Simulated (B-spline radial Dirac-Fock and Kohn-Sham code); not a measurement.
## The free plutonium atom: differential elastic cross section for electrons at 105 keV

Method: relativistic (Dirac) partial waves in the static field of the Dirac-Fock atom with Furness-McCarthy exchange, without polarisation or absorption potentials. Computed with a radial B-spline solver.

Input of the calculation (task.json; shells as n, l, electrons):

```json
{"items": [{
  "Z": 94,
  "q": 0,
  "cfg": [[1, 0, 2], [2, 0, 2], [2, 1, 6], [3, 0, 2], [3, 1, 6], [3, 2, 10], [4, 0, 2], [4, 1, 6], [4, 2, 10], [4, 3, 14], [5, 0, 2], [5, 1, 6], [5, 2, 10], [5, 3, 6], [6, 0, 2], [6, 1, 6], [7, 0, 2]],
  "A": 244,
  "rrms": 5.8948,
  "do": "elastic",
  "energies": [[105000.0, 0]],
  "theta": [5, 10, 15, 20, 25, 30, 35, 40, 45, 50, 55, 60, 65, 70, 75, 80, 85, 90, 95, 100, 105, 110, 115, 120, 125, 130, 135, 140, 145, 150, 155, 160, 165, 170, 175]
}]}
```

Run with: `python xray2_run.py task.json out`

| θ (°) | dσ/dΩ (Å²/sr) | Sherman function |
| --- | --- | --- |
| 5 | 0.855 | 0.000 |
| 10 | 0.0915 | 0.000 |
| 15 | 0.0237 | 0.001 |
| 20 | 0.00855 | 0.006 |
| 25 | 0.00387 | 0.017 |
| 30 | 0.00204 | 0.031 |
| 35 | 0.00120 | 0.047 |
| 40 | 0.000762 | 0.059 |
| 45 | 0.000521 | 0.062 |
| 50 | 0.000378 | 0.055 |
| 55 | 0.000287 | 0.035 |
| 60 | 0.000227 | 0.003 |
| 65 | 0.000184 | -0.039 |
| 70 | 0.000154 | -0.089 |
| 75 | 0.000131 | -0.144 |
| 80 | 0.000113 | -0.202 |
| 85 | 9.88e-05 | -0.261 |
| 90 | 8.76e-05 | -0.317 |
| 95 | 7.84e-05 | -0.371 |
| 100 | 7.09e-05 | -0.418 |
| 105 | 6.47e-05 | -0.459 |
| 110 | 5.95e-05 | -0.491 |
| 115 | 5.52e-05 | -0.514 |
| 120 | 5.16e-05 | -0.526 |
| 125 | 4.85e-05 | -0.529 |
| 130 | 4.60e-05 | -0.520 |
| 135 | 4.38e-05 | -0.501 |
| 140 | 4.21e-05 | -0.473 |
| 145 | 4.06e-05 | -0.435 |
| 150 | 3.94e-05 | -0.389 |
| 155 | 3.84e-05 | -0.335 |
| 160 | 3.76e-05 | -0.276 |
| 165 | 3.71e-05 | -0.211 |
| 170 | 3.67e-05 | -0.143 |
| 175 | 3.64e-05 | -0.072 |

The total elastic cross section is 0.299 Å², the first transport cross section 0.00183 Å² and the second, weighted with (3/2) sin²θ, 0.00386 Å². The mean deflection is ⟨1 − cos θ⟩ = 0.00612, and 0.12 % of the collisions scatter beyond 90°.

Phase shifts modulo π (rad) for κ = −1 to −5: -1.445, 0.357, -0.292, -0.709, -1.010.
